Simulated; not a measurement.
Values are calculated unless marked as measured or tabulated.
Fr II, configuration [Rn].

Code: a radial shooting solver on a logarithmic mesh with Libxc functionals. Model: Dirac Kohn-Sham, PBE, spin-unpolarised, spherical densities, point nucleus.

Energy parts (eV):
part                       energy
total                  -662015.06
kinetic                 789963.43
electron-nucleus      -1690672.93
Hartree                 250474.35
exchange-correlation    -11779.92

Orbitals (lengths in bohr, moments of r in powers of bohr; <r^-3> diverges for s and p1/2; r(max) is where P^2 peaks):
orbital,occ.,eigenvalue (eV),r(max),<r^-3>
1s1/2,2,-101216.7,0.008939,-
2s1/2,2,-18501.12,0.05273,-
2p1/2,2,-17802.80,0.03815,-
2p3/2,4,-14892.56,0.04646,28870
3s1/2,2,-4566.534,0.1485,-
3p1/2,2,-4250.718,0.1380,-
3p3/2,4,-3590.323,0.1546,6990
3d3/2,4,-3081.845,0.1195,1236
3d5/2,6,-2944.303,0.1239,980.6
4s1/2,2,-1108.534,0.3321,-
4p1/2,2,-968.9759,0.3287,-
4p3/2,4,-801.9198,0.3617,1782
4d3/2,4,-577.2602,0.3509,291.0
4d5/2,6,-546.1950,0.3606,225.1
4f5/2,6,-252.5358,0.3122,52.90
4f7/2,8,-244.9179,0.3165,49.84
5s1/2,2,-226.0396,0.7049,-
5p1/2,2,-174.8772,0.7314,-
5p3/2,4,-139.1025,0.8045,378.6
5d3/2,4,-65.4870,0.8934,47.43
5d5/2,6,-60.5242,0.9193,36.06
6s1/2,2,-33.5229,1.583,-
6p1/2,2,-20.7850,1.779,-
6p3/2,4,-16.1735,2.004,46.57
6d3/2,0,-4.1825,3.191,2.051
7s1/2,0,-5.9420,4.158,-

The highest occupied level is 6p3/2 at -16.174 eV. Summed over all electrons, <r^2> = 65.38 bohr^2, which gives a Langevin (diamagnetic) susceptibility term of -51.8 x 10^-6 cm^3/mol. The density falls to 0.001 e/bohr^3 at r = 4.22 bohr.

Run time: the run behind this took 0.23 s of wall time on one thread (processor not recorded).
